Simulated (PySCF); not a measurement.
# Np(87+): ionisation energy

Np(87+) [He] 2s2 2p2 (3P) → Np(88+) [He] 2s2 2p1 (2P), as a difference of total energies. Computed with PySCF 2.14 in an uncontracted even-tempered set (18 s from 77 bohr⁻², ratio 2.2; 13 p from 100 bohr⁻², ratio 2.2; 5 d from 360 bohr⁻², ratio 2.4; 5 f from 550 bohr⁻², ratio 2.4; 4 g from 820 bohr⁻², ratio 2.4), with the spin-free X2C one-electron Hamiltonian (Gaussian nucleus). Correlated levels: nothing frozen; virtual orbitals above 40 to 60 times the deepest correlated orbital energy dropped. The calculations carry no spin-orbit coupling.

```csv
method,ionisation energy (eV)
UHF,28989.1
LDA,28977.1
PBE,28986.0
PBE0,28987.0
r2SCAN,28994.9
M06-L,28992.9
PW91,28988.6
MP2 (all electrons),28989.6
SCS-MP2 (all electrons),28989.2
```

Spin-orbit coupling is strong in these open shells (close to jj coupling). The scalar numbers leave it out and a first-order estimate fails, so it can dominate the gap to the real levels.

For this ion Breit and QED terms and the two-electron picture change, all absent here, outweigh the differences among the correlated methods.

For comparison: 31910 ± 250 eV (theoretical estimate listed by NIST; NIST Atomic Spectra Database, ionization energies).
